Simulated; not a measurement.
Computed with an electronic-structure code on PBE0-D4/def2-TZVP structures; ΔE is electronic, products minus reactants. CCSD(T)/CBS adds triple-zeta CCSD(T) − MP2 to the extrapolated MP2 energy (def2 sets, frozen cores). This one scheme is used for every species. DFT in def2-TZVPP. B3LYP here is the variant with VWN-RPA as its local correlation; programs differ in this. For Ga outer-core shells are correlated without core-valence functions, which leaves a few kJ/mol of doubt a bond. Scalar relativity is left out up to krypton. Each species was taken in one conformer, which may not be the lowest. Close contacts that the SMILES don't draw, and that count in the energies: S···Ga 2.61 Å in `C=[C]([GaH2])CSC`.

`C=[C]([GaH2])CSC` + CH₃SH → `CSCCS` + `C=[CH][GaH2]`  (formal exchange of groups at a C–C bond)

| level | ΔE (kJ/mol) |
| --- | --- |
| PBE0-D4 | 36.3 |
| B3LYP | 21.7 |

What does CCSD(T)/CBS give? (Best estimate.)

The calculation gave: +31.5 kJ/mol. The listed levels differ from it by 4.8, -9.8 kJ/mol.

Largest T1 diagnostic among the species: 0.013.

In def2-TZVPP, CCSD(T) changes the Hartree–Fock value by +21.8 kJ/mol (the triples alone add +4.0 kJ/mol) and MP2 changes it by +24.5 kJ/mol. Leaving LDA and LC-ωPBE aside and taking each functional with its dispersion term where it has one, the values, not all of them listed here, spread over 12.6 kJ/mol, from B2PLYP to revPBE-D4. LDA lies +11.4 kJ/mol from PBE without D4. At CCSD(T), def2-SVP lies −4.5 kJ/mol from the extrapolated value and def2-TZVPP +0.6 kJ/mol.

CCSD(T)/CBS has its own doubt, a few kJ/mol and more with outer-core shells, so smaller differences from it don't rank the levels.

Wall times of runs on species here (6 to 15 atoms): revPBE-D4/def2-TZVPP single point (4 runs), 0.3 to 4.3 s each on 2 to 4 threads, plus one NVIDIA H100 GPU for one of the runs; PBE0-D4/def2-TZVP vibrational analysis (4 runs), 7.5 s to 2.9 min each on 2 to 4 threads, plus one NVIDIA H100 GPU for one of the runs. They ran on various AMD EPYC, Arm Neoverse and Intel Xeon processors. The hosts and some GPUs were shared, so the times are rough. The program was a development build.
